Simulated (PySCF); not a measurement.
B2HO2, SMILES O=BB=[OH+], charge +1. Atoms are numbered in the order given.

```xyz
5

O      0.0000     0.0000     2.1366
B      0.0000     0.0000     0.9471
B      0.0000     0.0000    -0.7077
O      0.0000     0.0000    -1.9245
H      0.0000     0.0000    -2.8937
```
Charge +1, spin multiplicity 1.

Geometry: ωB97X-D3(BJ)/def2-TZVP. The isomer is the one that the SMILES or the coordinates give; other isomers of the formula were not compared. The values are those of a single conformer.

The numbers are results of M06-2X/def2-TZVPD (PySCF), not measurements.

Mulliken values depend strongly on the basis, most of all with diffuse functions as here. ESP charges are fitted to the potential on shells at 1.4 to 2.0 van der Waals radii. Atomic charges (e):

```csv
atom,IAO,ESP fit,Mulliken,meta-Löwdin
O1,___,-0.25,-0.19,-0.21
B2,___,0.27,0.40,0.34
B3,0.68,0.95,0.66,0.65
O4,-0.32,-0.62,-0.50,-0.26
H5,___,0.64,0.62,0.48
```

Problem. Fill in the missing entries. (The exact figures need the calculation; the answer reports its results.)

Solution. 
- O1, IAO: -0.24
- B2, IAO: 0.38
- H5, IAO: 0.50
